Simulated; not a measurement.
Reactions of AlBrH$_{4}$O$_{2}$Si (`O[SiH](Br)[O][AlH2]`).

Isolated molecules relaxed with PBE0-D4/def2-TZVP; ΔE leaves out vibrations. CBS: MP2 limit from def2 TZ/QZ plus the TZ coupled-cluster correction, frozen cores. This one scheme is used for every species. Double bonds are as drawn, so ΔE can hold a change between cis and trans. DFT in def2-TZVPP. For Br outer-core shells are correlated without core-valence functions, which leaves a few kJ/mol of doubt a bond. Scalar relativity is left out up to krypton. One conformer a species, not always the lowest. Close contacts that the SMILES don't draw, and that count in the energies: S···Al 2.49 Å in `O[SiH]([AlH2])S`.

```tsv
reaction	MP2/CBS(def2) (eV)	r2SCAN-D4 (eV)	B2PLYP (eV)	CCSD(T)/CBS(def2) (eV)
`O[SiH](Br)[O][AlH2]` + CH₃NH₂ → `CN[SiH](O)Br` + `[OH][AlH2]`	0.68	0.70	0.74	0.71
`O[SiH](Br)[O][AlH2]` + H₂S → `[AlH2][SH]` + `O[SiH](O)Br`	0.47	0.41	0.50	0.47
`O[SiH](Br)[O][AlH2]` + `N[Si]1(Cl)CO1` → `[AlH2][NH][Si]1(Cl)CO1` + `O[SiH](O)Br`	0.62	0.61	0.66	0.62
`O[SiH](Br)[O][AlH2]` + `N[SiH2]O[SiH3]` → `[AlH2][NH][SiH2]O[SiH3]` + `O[SiH](O)Br`	0.62	0.59	0.65	0.61
`O[SiH](Br)[O][AlH2]` + `O[SiH2]S` → `O[SiH]([AlH2])S` + `O[SiH](O)Br`	1.81	1.57	1.81	1.73
`O[SiH](Br)[O][AlH2]` + `F/C=C\S` → `F/C=C/[S][AlH2]` + `O[SiH](O)Br`	0.58	0.55	0.73	0.64
`O[SiH](Br)[O][AlH2]` + CH₃NH₂ → `NC[SiH](O)Br` + `[OH][AlH2]`	1.46	1.42	1.50	1.46
```

Largest T1 diagnostic: 0.013, for `F/C=C/[S][AlH2]`.

Wall-clock times of runs on species here (3 to 13 atoms): PBE0-D4/def2-TZVPP single point (16 runs), 0.25 to 6.5 s each; PBE0-D4/def2-TZVP vibrational analysis (10 runs), 2.9 s to 2.4 min each. They ran on 2 to 4 threads of various AMD EPYC and Arm Neoverse processors (where recorded). Some hosts were shared, so the times are rough. The program was a development build.
